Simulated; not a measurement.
The same path of CH2FOSi (6 atoms, charge -1, multiplicity 1) was run twice with different band settings. The coordinate that changes most is the dihedral F4–Si2–O3–H6.

All numbers below come from RKS B3LYP-D4/def2-SVP.

Relaxed end points:

```xyz
6
Properties=species:S:1:pos:R:3
C -1.001 0.853 -1.009
Si -0.173 -0.363 -0.173
O 1.029 -0.639 1.036
F -0.470 -1.969 -0.469
H -0.704 1.882 -0.711
H 1.319 0.236 1.326
```

```xyz
6
Properties=species:S:1:pos:R:3
C -1.085 0.940 -1.093
Si -0.132 -0.075 -0.133
O 1.084 -0.108 1.091
F -0.268 -1.744 -0.266
H -0.889 2.018 -0.899
H 1.288 -1.031 1.299
```

Common settings: movable images 7; climbing image yes; spring 5.0 eV/Å²; start path IDPP; force threshold 0.03 eV/Å; iteration limit 60; end points relaxed.

| run | optimiser |
| --- | --- |
| 1 | quadratic models (default) |
| 2 | fire |

What does each run give, and how far can it be trusted?

Run 1: converged after 7 iterations, highest image 0.123 eV above the first end. A vibrational analysis at the climbing image gives one clearly imaginary mode, 253i cm⁻¹: a first-order saddle point.
Run 2: converged after 28 iterations, highest image 0.123 eV above the first end. Another band between the same ends (7 images) ends at a top of the same energy, where a vibrational analysis finds 1 clearly imaginary mode.
Limits of this set-up: an anion without diffuse functions, the dipole of an ion depends on the origin.

Wall time of the runs: B3LYP-D4/def2-SVP relaxation (2 runs, 6 atoms), 11 to 12 s each; B3LYP-D4/def2-SVP vibrational analysis, 37 s; B3LYP-D4/def2-SVP path search (2 runs, 6 atoms), 73 s to 4.1 min each. They ran on one thread of Intel Xeon Platinum 8488C (Sapphire Rapids). This isn't a like-for-like benchmark. The hosts were shared with other jobs. The program was a development build.
